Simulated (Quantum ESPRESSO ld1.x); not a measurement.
Species: the thorium ion Th9+. Configuration: [Hg] 6p1.

All-electron calculation, scalar-relativistic Kohn-Sham, LDA (Slater exchange, Perdew-Zunger correlation), spin-polarised, spherical densities, point nucleus; open shells are filled with parallel spins first. Program: ld1.x of Quantum ESPRESSO 7.5.

Energy parts (hartree):
| part | energy |
|---|---|
| total | -26415.937 |
| kinetic | 30822.295 |
| electron-nucleus | -66328.445 |
| Hartree | 9526.580 |
| exchange-correlation | -436.368 |

Orbitals (lengths in bohr, moments of r in powers of bohr; r(max) is where P^2 peaks):
| orbital | occ. | eigenvalue (hartree) | <1/r> | <r^4> | r(max) | <r^2> |
|---|---|---|---|---|---|---|
| 1s up | 1 | -4045.96 | 118.2 | 2.197e-07 | 0.008444 | 0.0002782 |
| 1s down | 1 | -4045.96 | 118.2 | 2.197e-07 | 0.008444 | 0.0002782 |
| 2s up | 1 | -753.705 | 27.83 | 0.00003043 | 0.04994 | 0.004171 |
| 2s down | 1 | -753.704 | 27.83 | 0.00003043 | 0.04994 | 0.004171 |
| 2p up | 3 | -631.356 | 23.48 | 0.00002716 | 0.04244 | 0.003691 |
| 2p down | 3 | -631.354 | 23.48 | 0.00002716 | 0.04244 | 0.003691 |
| 3s up | 1 | -192.002 | 10.27 | 0.001077 | 0.1412 | 0.02673 |
| 3s down | 1 | -192.000 | 10.27 | 0.001077 | 0.1412 | 0.02673 |
| 3p up | 3 | -157.862 | 9.041 | 0.001266 | 0.1435 | 0.02845 |
| 3p down | 3 | -157.861 | 9.041 | 0.001266 | 0.1435 | 0.02845 |
| 3d up | 5 | -127.280 | 8.412 | 0.0009746 | 0.1171 | 0.02365 |
| 3d down | 5 | -127.278 | 8.412 | 0.0009746 | 0.1171 | 0.02365 |
| 4s up | 1 | -51.3323 | 4.475 | 0.02208 | 0.3149 | 0.1242 |
| 4s down | 1 | -51.3302 | 4.475 | 0.02207 | 0.3149 | 0.1242 |
| 4p up | 3 | -40.1705 | 3.953 | 0.03043 | 0.3357 | 0.1444 |
| 4p down | 3 | -40.1683 | 3.953 | 0.03043 | 0.3357 | 0.1444 |
| 4d up | 5 | -28.6197 | 3.571 | 0.03859 | 0.3391 | 0.1581 |
| 4d down | 5 | -28.6172 | 3.571 | 0.03859 | 0.3391 | 0.1581 |
| 4f up | 7 | -16.2453 | 3.224 | 0.04649 | 0.2957 | 0.1606 |
| 4f down | 7 | -16.2428 | 3.224 | 0.04648 | 0.2957 | 0.1605 |
| 5s up | 1 | -14.4805 | 2.007 | 0.4075 | 0.6581 | 0.5392 |
| 5s down | 1 | -14.4752 | 2.007 | 0.4071 | 0.6581 | 0.5390 |
| 5p up | 3 | -11.0478 | 1.737 | 0.6637 | 0.7306 | 0.6828 |
| 5p down | 3 | -11.0417 | 1.738 | 0.6617 | 0.7306 | 0.6821 |
| 5d up | 5 | -7.34523 | 1.444 | 1.318 | 0.8296 | 0.9431 |
| 5d down | 5 | -7.33523 | 1.447 | 1.306 | 0.8293 | 0.9396 |
| 6s up | 1 | -5.42950 | 0.9321 | 6.838 | 1.361 | 2.242 |
| 6s down | 1 | -5.39377 | 0.9353 | 6.793 | 1.357 | 2.233 |
| 6p up | 1 | -4.41291 | 0.8069 | 11.63 | 1.556 | 2.923 |
| 6p down | 0 | -4.37180 | 0.8082 | 11.64 | 1.553 | 2.920 |

The highest occupied level is 6p up at -120.08 eV. Summed over all electrons, <r^2> = 27.42 bohr^2, which gives a Langevin (diamagnetic) susceptibility term of -21.7 x 10^-6 cm^3/mol. For comparison, the ionisation energy in NIST's Atomic Spectra Database is 133 eV (theoretical). In exact Kohn-Sham theory the highest level is minus the ionisation energy, but local and semilocal functionals leave it too shallow, through self-interaction and a potential that decays too fast; potentials with the right tail come closer. The density falls to 0.001 e/bohr^3 at r = 2.79 bohr. Spin moment in Bohr magnetons: 1.

Beside tabulated values, note that scalar-relativistic runs lack spin-orbit coupling.

Time and hardware: the calculation behind this took 0.98 s on one thread (processor not recorded).
